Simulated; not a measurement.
Reactions of C2H8BClSi, SMILES `CB(C)[SiH2]Cl`.

Program: an electronic-structure code. Geometries: PBE0-D4/def2-TZVP. ΔE: electronic, gas phase. CCSD(T)/CBS is the MP2 limit (def2-TZVPP, def2-QZVPP) plus CCSD(T) − MP2 in def2-TZVPP, frozen cores. This one scheme is used for every species. DFT in def2-TZVPP. Elements past krypton have def2 core potentials. For Ge, Sb, Se outer-core shells are correlated without core-valence functions, which leaves a few kJ/mol of doubt a bond. Scalar relativity is left out up to krypton. One conformer a species, not always the lowest.

```json
{"reaction": "`CB(C)[SiH2]Cl` + `F[SiH2]O[SiH3]` → `CB(C)O[SiH3]` + `F[SiH2][SiH2]Cl`", "CCSD(T)/CBS(def2) (kJ/mol)": "-11"}
{"reaction": "`CB(C)[SiH2]Cl` + CH₃NH₂ → `CNB(C)C` + `[SiH3]Cl`", "CCSD(T)/CBS(def2) (kJ/mol)": "-154"}
{"reaction": "`CB(C)[SiH2]Cl` + `CC[NH][GeH3]` → `CBC` + `CC[N]([GeH3])[SiH2]Cl`", "CCSD(T)/CBS(def2) (kJ/mol)": "-94"}
{"reaction": "`CB(C)[SiH2]Cl` + `[NH2][Al]([Cl])[Cl]` → `CB[SiH2]Cl` + `C[NH][Al]([Cl])[Cl]`", "CCSD(T)/CBS(def2) (kJ/mol)": "?"}
{"reaction": "`CB(C)[SiH2]Cl` + `NB(F)[SeH]` → `NB(F)[SiH2]Cl` + `CB(C)[SeH]`", "CCSD(T)/CBS(def2) (kJ/mol)": "-40"}
{"reaction": "`CB(C)[SiH2]Cl` + `BNB` → `BN(B)C` + `CB[SiH2]Cl`", "CCSD(T)/CBS(def2) (kJ/mol)": "?"}
{"reaction": "`CB(C)[SiH2]Cl` + `SS[SiH2]Cl` → `Cl[SiH2]S[SiH2]Cl` + `CB(C)S`", "CCSD(T)/CBS(def2) (kJ/mol)": "-217"}
{"reaction": "`CB(C)[SiH2]Cl` + `OBF` → `CB(C)O` + `FB[SiH2]Cl`", "CCSD(T)/CBS(def2) (kJ/mol)": "?"}
{"reaction": "`CB(C)[SiH2]Cl` + `[OH][Sb]([F])[F]` → `C[O][Sb]([F])[F]` + `CB[SiH2]Cl`", "CCSD(T)/CBS(def2) (kJ/mol)": "108"}
{"reaction": "`CB(C)[SiH2]Cl` + `C=C=N` → `C=C=NB(C)C` + `[SiH3]Cl`", "CCSD(T)/CBS(def2) (kJ/mol)": "-131"}
```

Question: Fill in the missing values. (An estimate is asked.)

Answer: the program gave: `CB(C)[SiH2]Cl` + `[NH2][Al]([Cl])[Cl]` → `CB[SiH2]Cl` + `C[NH][Al]([Cl])[Cl]`: +98.1 kJ/mol; `CB(C)[SiH2]Cl` + `BNB` → `BN(B)C` + `CB[SiH2]Cl`: +90.3 kJ/mol; `CB(C)[SiH2]Cl` + `OBF` → `CB(C)O` + `FB[SiH2]Cl`: +25.4 kJ/mol.

Largest T1 diagnostic: 0.015, for `[OH][Sb]([F])[F]`.

Wall times of runs on species here (5 to 16 atoms): PBE0-D4/def2-TZVPP single point (28 runs), 0.6 to 8 s each on 2 to 4 threads, plus one NVIDIA H100 GPU for one of the runs; PBE0-D4/def2-TZVP vibrational analysis (23 runs), 13 s to 5.7 min each on 2 to 4 threads, plus one NVIDIA H100 GPU for 2 of the runs. They ran on various AMD EPYC, Arm Neoverse and Intel Xeon processors (where recorded). Some hosts and some GPUs were shared, and the program was a development build.
